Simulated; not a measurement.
Species: Cf III. Configuration: [Rn] 5f9 7p1 (not the ground configuration).

All-electron calculation, scalar-relativistic Kohn-Sham, LDA (Slater exchange, Perdew-Wang correlation), spin-polarised, spherical densities, finite nucleus; open shells are filled with parallel spins first (spin-orbit coupling, left out, can overturn this in heavy ions); Fermi nuclear charge, rms radius 5.84 fm (estimated from 0.836 A^(1/3) + 0.57 fm). Program: a radial shooting solver on a logarithmic mesh with Libxc functionals.

Energy parts (hartree):
part                       energy
total                 -32896.1049
kinetic                39750.0759
electron-nucleus      -84196.1835
Hartree                12063.4954
exchange-correlation    -513.4926

Orbitals (lengths in bohr, moments of r in powers of bohr; r(90%) holds 90 % of the orbital's charge):
| orbital | occ. | eigenvalue (hartree) | r(90%) | <1/r> |
|---|---|---|---|---|
| 1s up | 1 | -4976.253 | 0.0231 | 137.9 |
| 1s down | 1 | -4976.253 | 0.0231 | 137.9 |
| 2s up | 1 | -954.4812 | 0.0815 | 32.56 |
| 2s down | 1 | -954.4795 | 0.0815 | 32.56 |
| 2p up | 3 | -774.8982 | 0.0809 | 26.20 |
| 2p down | 3 | -774.8965 | 0.0809 | 26.20 |
| 3s up | 1 | -246.4201 | 0.198 | 11.93 |
| 3s down | 1 | -246.3959 | 0.198 | 11.93 |
| 3p up | 3 | -197.2903 | 0.210 | 10.16 |
| 3p down | 3 | -197.2650 | 0.210 | 10.16 |
| 3d up | 5 | -158.6018 | 0.198 | 9.354 |
| 3d down | 5 | -158.5812 | 0.198 | 9.354 |
| 4s up | 1 | -65.60929 | 0.413 | 5.228 |
| 4s down | 1 | -65.59134 | 0.413 | 5.227 |
| 4p up | 3 | -49.59467 | 0.453 | 4.518 |
| 4p down | 3 | -49.57794 | 0.453 | 4.518 |
| 4d up | 5 | -34.87968 | 0.479 | 4.078 |
| 4d down | 5 | -34.86125 | 0.479 | 4.079 |
| 4f up | 7 | -19.80076 | 0.485 | 3.741 |
| 4f down | 7 | -19.77525 | 0.485 | 3.742 |
| 5s up | 1 | -15.63074 | 0.830 | 2.411 |
| 5s down | 1 | -15.55429 | 0.829 | 2.416 |
| 5p up | 3 | -10.51562 | 0.947 | 2.057 |
| 5p down | 3 | -10.42152 | 0.946 | 2.062 |
| 5d up | 5 | -5.52776 | 1.12 | 1.724 |
| 5d down | 5 | -5.42036 | 1.12 | 1.728 |
| 5f up | 7 | -0.99710 | 1.78 | 1.182 |
| 5f down | 2 | -0.89372 | 1.83 | 1.169 |
| 6s up | 1 | -2.89724 | 1.82 | 1.034 |
| 6s down | 1 | -2.80260 | 1.84 | 1.026 |
| 6p up | 3 | -1.66983 | 2.30 | 0.8105 |
| 6p down | 3 | -1.59992 | 2.33 | 0.7993 |
| 7p up | 1 | -0.46563 | 5.69 | 0.3098 |
| 7p down | 0 | -0.42827 | 5.87 | 0.3041 |

The highest occupied level is 7p up at -12.670 eV. The electron density at the nucleus is 1.144e+07 e/bohr^3 (large components only). Summed over all electrons, <r^2> = 67.47 bohr^2, which gives a Langevin (diamagnetic) susceptibility term of -53.4 x 10^-6 cm^3/mol.

Time and hardware: the run behind this took 0.38 s on one thread (processor not recorded).
